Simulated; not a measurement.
Calculated with an electronic-structure code (gas phase, PBE0-D4/def2-TZVP geometries, no zero-point term in ΔE). CCSD(T)/CBS adds triple-zeta CCSD(T) − MP2 to the extrapolated MP2 energy (def2 sets, frozen cores). This one scheme is used for every species. Functionals use def2-TZVPP. For Ga outer-core shells are correlated without core-valence functions, which leaves a few kJ/mol of doubt a bond. Scalar relativity is left out up to krypton. Each species was taken in one conformer, which may not be the lowest.

`NC[NH][GaH][Cl]` + H₂O → `[OH][GaH][Cl]` + `NCN`  (formal hydrolysis of a Ga–N bond)

```
         level  ΔE (kJ/mol)
        PBE-D4        -12.0
       PBE0-D4        -11.2
           PBE        -17.0
          PBE0        -15.7
 HF/def2-TZVPP        -25.1
 HF/def2-QZVPP        -25.2
  HF/CBS(def2)        -25.2
CCSD/CBS(def2)         -8.2
```

(1) What does CCSD(T)/CBS give? (Best estimate.)

Largest T1 diagnostic among the species: 0.013.

Results:

(1) Computed: -6.5 kJ/mol. The listed levels differ from it by -5.5, -4.7, -10.5, -9.2, -18.6, -18.7, -18.7, -1.7 kJ/mol.

In def2-TZVPP, CCSD(T) changes the Hartree–Fock value by +14.4 kJ/mol (the triples alone add +1.7 kJ/mol) and MP2 changes it by +16.2 kJ/mol. The D4 term adds +7.8 kJ/mol with B3LYP and +4.5 kJ/mol with PBE0; it sums over pairs of atoms, weighted by their polarisabilities, and B3LYP, whose exchange is more repulsive, gets the larger term.

B3LYP here is the variant with VWN-RPA as its local correlation; programs differ in this.

CCSD(T)/CBS has its own doubt, a few kJ/mol and more with outer-core shells, so smaller differences from it don't rank the levels.

Wall-clock times of runs on species here (3 to 11 atoms): CCSD(T)/def2-QZVPP single point, 1.4 s on 2 threads; PBE0-D4/def2-TZVPP single point (4 runs), 0.2 to 3.4 s each on 2 to 4 threads; MP2/def2-QZVPP single point (3 runs), 9 to 24 s each on 2 to 4 threads; PBE0-D4/def2-TZVP vibrational analysis (3 runs), 0.8 to 65 s each on 2 threads. They ran on Arm Neoverse V1 or Arm Neoverse V2 (where recorded). Some hosts were shared with other jobs. The program was a development build.
